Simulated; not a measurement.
Species: palladium atom, Pd, net charge 0, singlet state.

Property: electron affinity (to the doublet state of charge -1; a negative value means that the extra electron is unbound and the number depends on the basis; each state is the SCF solution reached for its spin), in eV. Cores are frozen in the correlated levels unless marked. Open shells are spin-unrestricted. No spin-orbit coupling. Frozen are the shells of the preceding noble gas and the d and f shells that filled before the atom's block. Past Kr the def2 sets carry scalar-relativistic core potentials. Anions need diffuse functions: def2-D sets add few. 

```csv
level,program,electron affinity (eV)
HF/def2-QZVPPD,unnamed code,-0.61
SVWN5/def2-TZVPD,unnamed code,0.84
PBE/def2-TZVPD,unnamed code,0.62
r2SCAN/def2-TZVPD,unnamed code,0.55
B3LYP/def2-TZVPD,unnamed code,0.49
PBE0/def2-TZVPD,unnamed code,0.25
BHLYP/def2-TZVPD,unnamed code,0.17
CAM-B3LYP/def2-TZVPD,unnamed code,0.28
wB97M-V/def2-TZVPD,unnamed code,-0.04
wB97X-V/def2-TZVPD,unnamed code,-0.08
wB97X/def2-TZVPD,unnamed code,0.09
B2PLYP/def2-TZVPD,unnamed code,0.11
MP2/def2-QZVPPD,unnamed code,0.22
SCS-MP2/def2-QZVPPD,unnamed code,0.10
CCSD/def2-SVPD,unnamed code,0.14
CCSD/def2-TZVPPD,unnamed code,0.03
CCSD/def2-QZVPPD,unnamed code,0.16
CCSD(T)/def2-SVPD,unnamed code,0.13
CCSD(T)/def2-TZVPPD,unnamed code,0.06
CCSD(T)/def2-QZVPPD,unnamed code,0.30
```

The program is an electronic-structure code.
